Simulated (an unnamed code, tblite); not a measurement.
Cost and result up the ladder for [Pd(edt)2]2- (C4H4PdS4²⁻) (13 atoms). Total charge -2; singlet. Geometry: PBE-D4/def2-SVPD.

| atom | x (Å) | y (Å) | z (Å) |
| --- | --- | --- | --- |
| Pd1 | 0.0002 | 0.0001 | 0.0001 |
| S2 | -1.0702 | 0.0632 | 2.1083 |
| C3 | -0.4862 | -1.4246 | 2.8588 |
| C4 | 0.3668 | -2.2915 | 2.2479 |
| S5 | 1.0069 | -2.0483 | 0.6204 |
| H6 | -0.8541 | -1.6312 | 3.8814 |
| H7 | 0.6982 | -3.2090 | 2.7696 |
| S8 | 1.0706 | -0.0630 | -2.1081 |
| C9 | 0.4859 | 1.4244 | -2.8589 |
| C10 | -0.3669 | 2.2914 | -2.2480 |
| S11 | -1.0066 | 2.0485 | -0.6202 |
| H12 | 0.8537 | 1.6309 | -3.8816 |
| H13 | -0.6984 | 3.2089 | -2.7697 |

The unnamed code on 4 threads of AMD EPYC 9R45 on a shared host; xTB runs through tblite. Times are rough, summed over both states, and most runs start from the orbitals of an earlier one. CAM-B3LYP-D4/def2-TZVPD serves as the yardstick here, not as an exact answer. The other state is a triplet at its own geometry.

In the def2 sets Pd takes a core potential; there is no spin–orbit coupling. The xTB rows come from tblite. B3LYP takes the VWN-RPA correlation. HSE06 is defined as in plane-wave codes, on full-range PBE exchange. A multiply charged anion in the gas phase is held together partly by the finite basis.

Run but left out: HF/STO-3G (singlet: restricted singlet, unstable in another Hartree–Fock run and untested here); HF/def2-SVPD, MP2/def2-SVPD (singlet: restricted singlet, unstable towards broken spin symmetry).

xTB has no spin-polarisation term.

```json
{"level": "GFN2-xTB", "functions": "65"}
{"level": "GFN1-xTB", "functions": "69"}
{"level": "PBE-D4/def2-TZVPD", "functions": "408", "wall time": "17 s"}
{"level": "r2SCAN-D4/def2-TZVPD (with forces)", "functions": "408", "wall time": "30 s"}
{"level": "HSE06-D4/def2-TZVPD", "functions": "408", "wall time": "39 s"}
{"level": "B3LYP-D4/def2-TZVPD", "functions": "408", "wall time": "42 s"}
{"level": "PBE0-D4/def2-TZVPD", "functions": "408", "wall time": "44 s"}
{"level": "CAM-B3LYP-D4/def2-TZVPD", "functions": "408", "wall time": "44 s"}
{"level": "B97M-V/def2-TZVPD", "functions": "408", "wall time": "51 s"}
{"level": "r2SCAN0-D4/def2-TZVPD (with forces)", "functions": "408", "wall time": "61 s"}
```

(1) Estimate what each level gives for the triplet − singlet (eV).

Results:

(1) 
```csv
level,triplet − singlet (eV),difference from CAM-B3LYP-D4/def2-TZVPD (eV),remarks
GFN2-xTB,1.08,-0.20,–
GFN1-xTB,1.61,0.33,–
PBE-D4/def2-TZVPD,0.98,-0.30,"HOMO above zero (singlet), HOMO above zero (triplet)"
r2SCAN-D4/def2-TZVPD (with forces),1.03,-0.25,"HOMO above zero (singlet), HOMO above zero (triplet)"
HSE06-D4/def2-TZVPD,1.15,-0.13,"HOMO above zero (singlet), HOMO above zero (triplet)"
B3LYP-D4/def2-TZVPD,1.07,-0.21,"HOMO above zero (singlet), HOMO above zero (triplet)"
PBE0-D4/def2-TZVPD,1.16,-0.11,"HOMO above zero (singlet), HOMO above zero (triplet)"
CAM-B3LYP-D4/def2-TZVPD,1.28,0.00,"HOMO above zero (singlet), HOMO above zero (triplet)"
B97M-V/def2-TZVPD,1.00,-0.28,"HOMO above zero (singlet), HOMO above zero (triplet)"
r2SCAN0-D4/def2-TZVPD (with forces),1.14,-0.14,"HOMO above zero (singlet), HOMO above zero (triplet)"
```
